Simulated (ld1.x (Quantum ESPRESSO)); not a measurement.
Results of a calculation; reference values are marked as such.
Pseudopotentials across the periodic table

Generated with ld1.x 7.5 (TM, RRKJ, ultrasoft, PAW), atompaw 4.2 or ONCVPSP 4.0.1. The cutoff is in Ry: for ld1.x and atompaw files where the sum of valence levels is converged to 10 mRy in a Bessel basis, for ONCV files where the hardest occupied wave has 1 mHa per electron of residual kinetic energy. The error is the largest all-electron minus pseudo excitation energy over each file’s own four to seven test configurations (ionisations up to +4, promotions, holes and added fractions of an electron), all of which were solved. The labels leave out finer settings (local radius, basis sizes, second energies), which also bear on the numbers. Spin-polarised tests are not counted. The rows are a selection from randomly drawn settings: files with unsolved tests, undetermined cutoffs or missed reference levels are left out.

A true bound ghost makes a file unfit for plane-wave use even where its test errors are small: the radial tests pick states by their node count and pass the ghost by.

```tsv
element	potential	cutoff (Ry)	largest error (meV)	bound ghosts
Ga	TM, PBE, scalar-relativistic, rc 1.65/1.75 (sp), local s, core correction yes, reference 4s2 4p0	21	-105	none
Se	TM, BP86, scalar-relativistic, rc 1.15/1.25/1.20 (spd), local p, core correction no, reference 3d10 4s1 4p5	230	-303	none
I	ultrasoft, PBE, non-relativistic, rc 1.80/1.85 (sp), local smoothed, core correction yes, reference 5s2 5p3	21	-61	s, d
Ba	RRKJ, BP86, scalar-relativistic, rc 2.55/2.55/4.20 (spd), local smoothed, core correction yes, reference 5s2 5p6 5d0 6s0 6p0	21	+1058	none
Sm	TM semilocal, PBE, scalar-relativistic, rc 2.95/4.20/3.18/1.20 (spdf), local s, core correction yes, reference 4f6 5d1 6s1 6p0	260	-708	none
Ac	TM, LDA (PZ), scalar-relativistic, rc 3.95/3.60/3.50/3.75 (spdf), local s, core correction no, reference 6d1.5 7s1.5 7p0	8	+139	p
Lr	ultrasoft, PBE, scalar-relativistic, rc 3.20/3.35/3.00/1.55 (spdf), local smoothed, core correction no, reference 5f14 6d0 7s2 7p0	80	-467	none
```

(1) Fill in the row for S: TM semilocal, PBEsol, scalar-relativistic, rc 1.40/1.30/1.05 (spd), local s, core correction no, reference 3s2 3p2.

(2) Fill in the row for K: TM, PBE, scalar-relativistic, rc 3.30/3.20/3.50/3.00 (spdf), local d, core correction yes, reference 4s1 4p0.

## Answers

(1) cutoff 50 Ry, largest error +102 meV, bound ghosts: none.

(2) cutoff 6 Ry, largest error +16 meV, bound ghosts: s.

Cost: 9 timed runs behind this needed 0.95 to 7.1 s of wall time each (median 2.3 s), on one thread (processor not recorded).
